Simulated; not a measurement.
Question: Rn I, configuration [Hg] 6p5.5 7p0.5 (fractional occupations, a model configuration). Calculated with a radial shooting solver on a logarithmic mesh with Libxc functionals: Dirac Kohn-Sham, PBE, spin-unpolarised, spherical densities, finite nucleus; open shells fill j = l - 1/2 first; Fermi nuclear charge, rms radius 5.6915 fm.

Spin-orbit splittings of the eigenvalues, e(l+1/2) - e(l-1/2), with zeta = 2 splitting/(2l+1) and mean radii in bohr:

shell  occ.  splitting (eV)  zeta (eV)  <r> j=l-1/2  <r> j=l+1/2
2p        6            2750       1834      0.05103      0.06045
3p        6           622.1      414.7       0.1532       0.1703
3d       10               ?          ?       0.1475       0.1526
4p        6           156.4      104.2       0.3563       0.3915
4d       10           29.13      11.65       0.3924       0.4034
4f       14           7.041      2.012       0.4044       0.4102
5p        6           32.67      21.78       0.8116       0.8956
5d       10           4.419      1.768        1.058        1.092
6p      5.5           3.729      2.486        2.196        2.520
7p      0.5          0.1151    0.07673        9.342        10.26

Estimate the 3d splitting.

Answer: 130.3 eV (zeta = 52.10 eV).

Run time: the run behind this took 0.15 s (wall time) on one thread (processor not recorded).
